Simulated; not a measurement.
All-electron atom: Gd in [Xe] 4f7 6s2 6p1 (not the ground configuration).

Method: Dirac Kohn-Sham, HCTH/407, spin-unpolarised, spherical densities, finite nucleus; open shells are shared between the two j in proportion to 2j + 1; Fermi nuclear charge, rms radius 5.1569 fm; computed with a radial shooting solver on a logarithmic mesh with Libxc functionals.

Energy parts (eV):
total: -307104.70
kinetic: 334790.23
electron-nucleus: -754099.43
Hartree: 119189.03
exchange-correlation: -6984.53

Orbitals (lengths in bohr, moments of r in powers of bohr; r(max) is where P^2 peaks; r(90%) holds 90 % of the orbital's charge):
orbital      occ.  eigenvalue (eV)   r(max)   <1/r>  r(90%)      <r^4>  small-component weight
1s1/2           2        -50033.07  0.01392   71.61  0.0396  1.143e-06                5.68e-02
2s1/2           2        -8269.071  0.07919   17.09   0.144  0.0001809                1.26e-02
2p1/2           2        -7855.956  0.05981   17.07   0.128  0.0001118                1.26e-02
2p3/2           4        -7160.165  0.06563   15.09   0.137  0.0001468                1.17e-02
3s1/2           2        -1837.432   0.2245   6.233   0.358   0.007020                3.98e-03
3p1/2           2        -1657.850   0.2116   6.151   0.351   0.006374                3.92e-03
3p3/2           4        -1514.916   0.2239   5.647   0.369   0.007815                3.67e-03
3d3/2           4        -1204.144   0.1778   5.527   0.341   0.005644                3.55e-03
3d5/2           6        -1172.926   0.1812   5.402   0.346   0.006012                3.47e-03
4s1/2           2        -373.3923   0.5158   2.607   0.794     0.1728                1.27e-03
4p1/2           2        -303.3036   0.5199   2.502   0.821     0.1963                1.19e-03
4p3/2           4        -271.4327   0.5461   2.331   0.863     0.2404                1.10e-03
4d3/2           4        -155.7051   0.5534   2.115   0.944     0.3422                9.36e-04
4d5/2           6        -149.9256   0.5618   2.072   0.960     0.3653                9.12e-04
4f5/2           3         -13.4167   0.5624   1.548    1.44      2.321                5.46e-04
4f7/2           4         -12.6429   0.5672   1.530    1.46      2.491                5.36e-04
5s1/2           2         -53.4748    1.194   1.007    1.90      5.739                2.74e-04
5p1/2           2         -33.9715    1.297  0.8934    2.15      9.407                2.21e-04
5p3/2           4         -29.4858    1.372  0.8337    2.29      12.02                1.97e-04
6s1/2           2          -5.4639    3.261  0.3350    5.51      405.4                3.44e-05
6p1/2    0.333333          -2.4828    4.045  0.2527    7.61       1364                1.91e-05
6p3/2    0.666667          -2.1818    4.283  0.2352    8.15       1769                1.67e-05

The highest occupied level is 6p3/2 at -2.182 eV. Summed over all electrons, <r^2> = 99.07 bohr^2, which gives a Langevin (diamagnetic) susceptibility term of -78.5 x 10^-6 cm^3/mol. The electron density at the nucleus is 6.277e+05 e/bohr^3. The density falls to 0.001 e/bohr^3 at r = 5.48 bohr.

Run time: the calculation behind this took 0.19 s of wall time on one thread (processor not recorded).
